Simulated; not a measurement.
Trial structure: BFH (intended: SMILES [BH]F), bond B1-H3 stretched by 0.5 A.

```xyz
3

B      0.0801     0.5182     0.0360
F      1.2293    -0.1031     0.0048
H     -1.3094    -0.4152    -0.0408
```
Charge 0, spin multiplicity 2.

**Question.** Describe the outcome of relaxing it with frozen-core CCSD(T)/def2-TZVP, unrestricted.

**Answer.** After 8 energy evaluations the energy has fallen by 25.7 kcal/mol and the intended bonds are there. Against the start: Newly counted as bonds: B1–H3 (1.68 → 1.21 Å). The end point (Cs): minimum.

Final geometry:
```xyz
3

B     -0.0754     0.4061     0.0269
F      1.1270    -0.1081     0.0035
H     -1.0516    -0.2981    -0.0304
```

At the end point <S²> of the reference = 0.75. Bonds are judged by distance (1.2 times the sum of covalent radii, 1.32 for bridging hydrogen, 1.5 where pieces are held stiffly; atoms across a flat four-ring of two O, N, S or halogen bridges, and doubly bridged s-block atoms, are not joined).
